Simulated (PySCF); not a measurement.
Species: C₅H₁₃O₂P.
Atom-mapped SMILES: `[CH3:1][CH2:2][P@:3]([CH3:4])(=[O:5])[CH2:6][O:7][CH3:8]` (hydrogens: H9, H10, H11 on C1; H12, H13 on C2; H14, H15, H16 on C4; H17, H18 on C6; H19, H20, H21 on C8)

Geometry (PBE0-D3(BJ)/def2-SVP, Å), atoms numbered from 1 in this order:
```xyz
21
C5H13O2P angstrom
C     -2.118    0.786    1.195
C     -1.365    0.872   -0.125
P     -0.810   -0.769   -0.691
C     -0.080   -0.497   -2.328
O     -1.857   -1.840   -0.620
C      0.641   -1.149    0.371
O      1.568   -0.109    0.293
C      2.721   -0.323    1.053
H     -2.569    1.755    1.458
H     -1.452    0.497    2.023
H     -2.917    0.033    1.130
H     -2.019    1.265   -0.922
H     -0.482    1.529   -0.063
H     -0.840   -0.078   -3.002
H      0.243   -1.469   -2.729
H      0.781    0.183   -2.257
H      1.059   -2.118    0.028
H      0.267   -1.309    1.403
H      3.380    0.546    0.917
H      3.263   -1.233    0.728
H      2.489   -0.429    2.130
```

The closed-shell ground state was solved at several levels (PySCF, density fitting, gas phase, non-relativistic).

```csv
level,basis functions,total energy (Eh),HOMO (eV),LUMO (eV),gap (eV),dipole (D)
mPW1PW91/pcSseg-1,208,-690.0547,-7.37,1.04,8.41,4.13
wB97X-D/def2-SVPD,274,-689.7218,-9.32,2.02,11.34,4.36
```

Question: What might PBE0/pcSseg-1 (208 basis functions) give for the same quantities?

Answer: Total energy -689.5886 Eh, HOMO -7.34 eV, LUMO 1.01 eV, gap 8.35 eV, dipole 4.11 D.

Question: Over all these levels, which gives the widest orbital gap and which the narrowest?

Answer: wB97X-D/def2-SVPD (range-separated hybrid) has the widest, 11.34 eV, and PBE0/pcSseg-1 (global hybrid, 25 % exact exchange) the narrowest, 8.35 eV. Functional and basis both differ between the two, so the spread mixes both effects.

Question: How far do the dipole and the HOMO energy spread over the levels?

Answer: The dipole runs from 4.11 to 4.36 D (mean 4.20 D) and the HOMO from -9.32 to -7.34 eV.

One conformer stands for the species.

Note: wB97X-D ran without an empirical dispersion term, which enters the total energy and its gradient alone.

Wall time of the runs with 21 atoms in the input: mPW1PW91/pcSseg-1 NMR shielding, 34 s; PBE0/pcSseg-1 NMR shielding, 36 s; TDDFT wB97X-D/def2-SVPD, 7.4 min. They ran on one thread of Arm Neoverse V1. The times give a sense of scale, and aren't a controlled comparison. The hosts were shared with other jobs, which can slow a run.
